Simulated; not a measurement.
Reaction (homolysis of the Al–O bond): `C[O][AlH][Br]` → `[AlH][Br]`• + `C[O]`•

Program: an electronic-structure code. Geometries: PBE0-D4/def2-TZVP. ΔE: electronic, gas phase. CCSD(T)/CBS is the MP2 limit (def2-TZVPP, def2-QZVPP) plus CCSD(T) − MP2 in def2-TZVPP, frozen cores. DFT in def2-TZVPP. B3LYP here is the variant with VWN-RPA as its local correlation; programs differ in this. No spin–orbit coupling; open shells (•) take unrestricted orbitals. For Br outer-core shells are correlated without core-valence functions, which leaves a few kJ/mol of doubt a bond. Scalar relativity is left out up to krypton. One conformer a species, not always the lowest.

| level | ΔE (kJ/mol) |
| --- | --- |
| B3LYP-D4 | 473.4 |
| MP2/def2-TZVPP | 532.4 |

Question: What does CCSD(T)/CBS give? (Estimate.)

Answer: The calculation gave: +510.1 kJ/mol. The listed levels differ from it by -36.7, 22.3 kJ/mol.

Largest T1 diagnostic among the species: 0.019.

From BLYP to BHLYP (50 % exact exchange), in def2-TZVPP and without D4, ΔE moves by +11.3 kJ/mol. Leaving LDA and LC-ωPBE aside and taking each functional with its dispersion term where it has one, the values, not all of them listed here, spread over 47.8 kJ/mol, from revPBE-D4 to ωB97M-V. LDA lies +66.5 kJ/mol from PBE without D4, its usual overbinding.

CCSD(T)/CBS has its own doubt, a few kJ/mol and more with outer-core shells, so smaller differences from it don't rank the levels.

Wall times of runs on species here (3 to 8 atoms): revPBE-D4/def2-TZVPP single point (3 runs), 1.4 to 2.9 s each; B3LYP-D4/def2-TZVPP single point (3 runs), 2.5 to 3.6 s each; wB97M-V/def2-TZVPP single point (3 runs), 8.5 to 11 s each; PBE0-D4/def2-TZVP vibrational analysis (3 runs), 23 to 93 s each. They ran on 2 to 4 threads of Arm Neoverse V2 (where recorded). Some hosts were shared, and the program was a development build.
